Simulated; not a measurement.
Born–Oppenheimer molecular dynamics of AlCl₂FH (5 atoms, charge 0, multiplicity 2). It starts at the highest image of a converged band. Of that band: A structure lower than the last end lies on the path between it and the top, so the climb from that side starts below the end, which may itself be a saddle point or a shallow side well. Neighbouring images differ by up to 2.3 eV, so the band resolves the path poorly. A vibrational analysis at the climbing image gives 2 clearly imaginary modes (701i, 109i cm⁻¹): a point of higher order. A lower path may pass nearby, or the ends, which weren't checked, may share the extra mode.

Theory: UHF/def2-SVP.

```json
{
 "ensemble": "NVE (velocity Verlet)",
 "time step": "0.5 fs",
 "steps asked": "200",
 "starting velocities drawn for": "300 K",
 "seed": "3587"
}
```

Frames 2.5 fs apart, positions in Å, forces in eV/Å.

Velocities at 55 fs (Å/ps):

```
Al 16.67 -4.42 -24.87
F -25.55 13.69 2.63
H -6.41 -11.36 -24.96
Cl -2.16 -0.72 6.65
Cl 3.35 -2.93 11.58
```

```xyz
5
Properties=species:S:1:pos:R:3:forces:R:3 time_fs=55 energy_less_start_eV=-2.413 T=6524
Al 0.023 -0.082 -0.501 0.48 1.19 6.45
F -0.920 0.455 1.425 2.77 -1.18 -3.66
H 1.533 -0.380 -0.675 -0.12 0.06 0.00
Cl -1.671 -0.032 -1.415 -3.08 -0.10 -2.68
Cl 0.500 -0.139 4.343 -0.05 0.02 -0.11
5
Properties=species:S:1:pos:R:3:forces:R:3 time_fs=57.5 energy_less_start_eV=-1.827 T=5012
Al 0.065 -0.091 -0.556 -0.80 1.31 5.89
F -0.980 0.487 1.426 2.85 -1.14 -3.33
H 1.522 -0.408 -0.738 0.70 -0.08 -0.05
Cl -1.679 -0.034 -1.400 -2.69 -0.11 -2.39
Cl 0.508 -0.146 4.372 -0.05 0.02 -0.12
5
Properties=species:S:1:pos:R:3:forces:R:3 time_fs=60 energy_less_start_eV=-1.417 T=3955
Al 0.105 -0.098 -0.598 -1.68 1.30 5.16
F -1.030 0.516 1.417 2.89 -1.10 -3.02
H 1.549 -0.441 -0.803 0.78 -0.08 -0.03
Cl -1.692 -0.036 -1.390 -1.93 -0.14 -1.99
Cl 0.517 -0.153 4.401 -0.05 0.02 -0.12
5
Properties=species:S:1:pos:R:3:forces:R:3 time_fs=62.5 energy_less_start_eV=-1.141 T=3242
Al 0.141 -0.102 -0.629 -1.83 1.11 4.39
F -1.071 0.541 1.397 2.94 -1.06 -2.78
H 1.618 -0.476 -0.870 -0.01 0.12 0.12
Cl -1.707 -0.038 -1.383 -1.05 -0.19 -1.62
Cl 0.525 -0.161 4.429 -0.05 0.02 -0.11
5
Properties=species:S:1:pos:R:3:forces:R:3 time_fs=65 energy_less_start_eV=-0.908 T=2643
Al 0.173 -0.104 -0.649 -2.04 0.94 3.73
F -1.103 0.563 1.369 3.00 -1.04 -2.58
H 1.687 -0.505 -0.930 -0.72 0.32 0.27
Cl -1.725 -0.041 -1.379 -0.20 -0.24 -1.32
Cl 0.533 -0.168 4.457 -0.05 0.02 -0.10
5
Properties=species:S:1:pos:R:3:forces:R:3 time_fs=67.5 energy_less_start_eV=-0.756 T=2249
Al 0.201 -0.103 -0.662 -2.74 0.94 3.29
F -1.126 0.582 1.333 3.09 -1.03 -2.42
H 1.716 -0.515 -0.974 -0.83 0.37 0.33
Cl -1.743 -0.044 -1.377 0.52 -0.29 -1.10
Cl 0.541 -0.175 4.485 -0.04 0.02 -0.09
5
Properties=species:S:1:pos:R:3:forces:R:3 time_fs=70 energy_less_start_eV=-0.711 T=2134
Al 0.223 -0.100 -0.667 -3.91 1.12 3.11
F -1.138 0.597 1.289 3.22 -1.03 -2.30
H 1.698 -0.505 -0.998 -0.34 0.24 0.26
Cl -1.760 -0.048 -1.377 1.07 -0.34 -0.99
Cl 0.549 -0.182 4.513 -0.04 0.02 -0.09
5
Properties=species:S:1:pos:R:3:forces:R:3 time_fs=72.5 energy_less_start_eV=-0.744 T=2218
Al 0.235 -0.095 -0.665 -5.23 1.40 3.14
F -1.141 0.609 1.238 3.38 -1.04 -2.22
H 1.662 -0.480 -1.008 0.46 0.03 0.11
Cl -1.775 -0.052 -1.379 1.42 -0.39 -0.95
Cl 0.557 -0.189 4.541 -0.03 0.01 -0.08
5
Properties=species:S:1:pos:R:3:forces:R:3 time_fs=75 energy_less_start_eV=-0.904 T=2632
Al 0.236 -0.086 -0.655 -5.86 1.56 3.20
F -1.132 0.618 1.179 3.60 -1.08 -2.18
H 1.650 -0.453 -1.010 0.71 -0.04 0.05
Cl -1.788 -0.057 -1.382 1.58 -0.45 -1.01
Cl 0.565 -0.196 4.569 -0.03 0.01 -0.07
5
Properties=species:S:1:pos:R:3:forces:R:3 time_fs=77.5 energy_less_start_eV=-1.252 T=3529
Al 0.225 -0.074 -0.639 -5.47 1.53 3.14
F -1.112 0.623 1.114 3.86 -1.13 -2.15
H 1.677 -0.428 -1.008 0.09 0.10 0.21
Cl -1.798 -0.062 -1.387 1.55 -0.51 -1.14
Cl 0.572 -0.203 4.596 -0.02 0.01 -0.06
5
Properties=species:S:1:pos:R:3:forces:R:3 time_fs=80 energy_less_start_eV=-1.752 T=4817
Al 0.201 -0.059 -0.616 -4.80 1.50 3.13
F -1.080 0.625 1.042 4.13 -1.18 -2.11
H 1.708 -0.396 -0.993 -0.67 0.24 0.38
Cl -1.806 -0.068 -1.394 1.36 -0.58 -1.34
Cl 0.580 -0.210 4.624 -0.02 0.01 -0.05
5
Properties=species:S:1:pos:R:3:forces:R:3 time_fs=82.5 energy_less_start_eV=-2.433 T=6575
Al 0.166 -0.040 -0.586 -4.41 1.58 3.17
F -1.035 0.623 0.963 4.32 -1.18 -1.93
H 1.701 -0.351 -0.957 -0.94 0.25 0.41
Cl -1.811 -0.076 -1.403 1.04 -0.66 -1.61
Cl 0.588 -0.217 4.651 -0.01 0.01 -0.04
```

Of the whole run (100 fs, mean temperature of the second half 5761 K): The conserved energy stayed within 1.5 meV per atom of its start (net change -1.2 meV per atom), so the integration is sound. The kinetic energy rose, since the run started high on the potential surface and went downhill. It ends in pieces (AlClFH + Cl), so much of that is their flight and rotation, not heat. A run of 0.1 ps of so small a system gives no equilibrium averages.

Run time: 8.4 min on 1 thread of Arm Neoverse V1, on a shared host, peak memory 0.19 GiB.
